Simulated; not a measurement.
# A rate constant, worked out

An elementary step of C₂H₈SSi, singlet (C₂H₈SSi (C[SiH](C)S) → C₂H₆SSi (C[Si](C)=S) + H₂; Si–H, S–H broken or loosened, H–H formed or tightened). The start structure is the reactant molecule, and the electronic barrier above it is 2.129 eV by CCSD(T) at an estimated basis limit (MP2 extrapolated from triple and quadruple zeta, plus CCSD(T) − MP2 in triple zeta). Program: an electronic-structure code. Basis: def2-TZVPP and def2-QZVPP. Cores are frozen in the correlated methods. Extrapolation: Hartree–Fock as exp(−7.88 √X), correlation as X^−2.97. Harmonic wavenumbers at PBE0-D4/def2-TZVP, in cm⁻¹:

Start: 140, 161, 168, 178, 203, 235, 485, 613, 656, 671, 708, 735, 815, 856, 886, 911, 1273, 1279, 1441, 1443, 1449, 1456, 2197, 2711, 3046, 3051, 3129, 3134, 3140, 3143.

Saddle: 1078i, 128, 140, 200, 213, 254, 406, 565, 690, 720, 735, 792, 797, 862, 1001, 1010, 1268, 1274, 1430, 1434, 1438, 1449, 1804, 1895, 3043, 3044, 3124, 3126, 3157, 3157.

Question: Work out the transition-state-theory rate constant at 900 K from these numbers alone (harmonic vibrations; rotation, path degeneracy and anharmonicity left out), and the Wigner tunnelling factor. Use 1 cm⁻¹ = 1.2398 × 10⁻⁴ eV and k_B = 8.617 × 10⁻⁵ eV/K.

Answer: Zero-point energies, half the sums: start 40313/2 cm⁻¹ = 2.4991 eV; saddle, real modes only, 39156/2 cm⁻¹ = 2.4274 eV.
Barrier with zero-point energy: 2.129 + 2.4274 − 2.4991 = 2.0573 eV.
k_BT = 0.07756 eV, so the barrier is 26.53 k_BT.
Vibrational partition functions from the zero-point level, ln q = −Σ ln(1 − exp(−hν/k_BT)): start 13.007, saddle 11.592.
k = (k_BT/h) exp(ln q‡ − ln q) exp(−E0/k_BT), with log₁₀(k_BT/h in s⁻¹) = 13.27: log₁₀ k = 13.27 + (-1.415 − 26.53)/2.3026 = 1.13, so k ≈ 1 × 10^(1) s⁻¹.
Wigner factor: 1 + (hν‡/k_BT)²/24 = 1 + (1.72)²/24 = 1.12. A change of 1 kcal/mol (0.043 eV) in the barrier would change k by a factor of 1.7 at this temperature.

T1 diagnostic: at most 0.015.

For scale, one of the runs: CCSD(T)/def2-TZVPP, 258 basis functions, launched by `dft run in.yaml --threads 4 --pin off --events-out ev --progress --plain --max-ram 9574MiB`. Time: 110 s of wall clock on 4 CPU threads of an Arm Neoverse V1; the host was shared. Peak host memory: 5.6 GiB.
